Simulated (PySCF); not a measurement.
**Löwdin shares of the frontier orbitals**

C4H13GeNOSi.
Atom-mapped SMILES: `[SiH3:1][O:2][GeH2:3][N:4]1[CH2:5][CH2:6][CH2:7][CH2:8]1` (hydrogens: H9, H10, H11 on Si1; H12, H13 on Ge3; H14, H15 on C5; H16, H17 on C6; H18, H19 on C7; H20, H21 on C8)

Geometry (PBE0-D3(BJ)/def2-SVP, Å), atoms numbered from 1 in this order:
```xyz
21
C4H13GeNOSi angstrom
Si     3.5285    1.0366    0.2804
O      3.3006   -0.2415   -0.7478
Ge     1.7939   -1.0524   -1.2823
N      0.3478   -0.4286   -0.3906
C     -0.0854   -0.8494    0.9246
C     -1.5978   -0.5809    0.9094
C     -1.7847    0.5292   -0.1482
C     -0.3710    0.7909   -0.6948
H      2.8530    2.2761   -0.2232
H      2.9862    0.7486    1.6476
H      4.9926    1.2992    0.3900
H      1.6232   -0.7143   -2.7691
H      1.9736   -2.5386   -0.9513
H      0.1674   -1.9046    1.1133
H      0.3971   -0.2497    1.7248
H     -2.1397   -1.4897    0.6095
H     -1.9698   -0.2911    1.9029
H     -2.4474    0.1833   -0.9547
H     -2.2310    1.4432    0.2699
H     -0.3554    1.0058   -1.7750
H      0.0755    1.6682   -0.1814
```

Method used: TDDFT CAM-B3LYP/def2-SVPD, vertical, gas phase, core orbitals frozen in the response in PySCF 2.14.0, density-fitted response routines. Relativistic effects, spin–orbit coupling among them, are left out although an element past zinc is present.

Frontier orbitals with the atoms that hold most of them (Löwdin shares over 4%, at most four atoms; ? is withheld):

| orbital | ε (eV) | atoms |
| --- | --- | --- |
| HOMO-3 | -10.47 | C6 17%, C7 17%, H16 10%, H18 9% |
| HOMO-2 | -10.16 | O2 32%, Si1 24%, H11 17%, H10 8% |
| HOMO-1 | -9.61 | ? |
| HOMO | -7.86 | N4 54%, C8 9%, C5 9%, O2 5% |
| LUMO | ? | ? |
| LUMO+1 | 1.07 | Ge3 20%, Si1 14%, O2 10%, H12 8% |
| LUMO+2 | 1.52 | Si1 25%, Ge3 22%, H10 8%, H9 8% |

Problem. Give the leading atoms of the LUMO.

Solution. Ge3 (bonded to N, O and 2 H) 25%; Si1 (bonded to O and 3 H) 17%; O2 (bonded to Ge and Si) 6%; H12 (bonded to Ge) 5%.

Problem. Give the leading atoms of the HOMO-1.

Solution. O2 (bonded to Ge and Si) 43%; Si1 (bonded to O and 3 H) 16%; H9 (bonded to Si) 11%; H10 (bonded to Si) 10%. By element: oxygen 43%, hydrogen 21% or more, silicon 16%.

Problem. What is the LUMO energy, and the HOMO–LUMO gap?

Solution. ε(LUMO) = 1.00 eV; the gap is 8.87 eV (0.3259 hartree).

Problem. The HOMO–LUMO gap is 8.87 eV. Where does the response calculation put the lowest singlet, and from which orbitals?

Solution. S1 is at 5.98 eV (f = 0.011), 2.89 eV below the gap, made of HOMO→LUMO (73%), HOMO→LUMO+1 (14%). 

Problem. Give energy, strength and leading configuration of S1 and S2, and follow the Löwdin shares of the leading atoms from the occupied to the empty orbital.

Solution. 
- S1 (5.98 eV, f 0.011), HOMO→LUMO (73%): N4 54% → at most 5%, C8 9% → at most 5%, Ge3 at most 6% → 25%, Si1 at most 6% → 17%
- S2 (6.15 eV, f 0.053), HOMO→LUMO+1 (75%): N4 54% → at most 9%, C8 9% → at most 9%, Ge3 at most 6% → 20%, Si1 at most 6% → 14%

Hardware: an Arm Neoverse N1 with one thread, shared host. Cost: 7.1 min wall (with the writing of density and orbital grids), 1.5 GiB resident at most.

One conformer stands for the species.

Without π bonds the low states are Rydberg-like; a valence basis with one diffuse set may place them up to an eV too high.
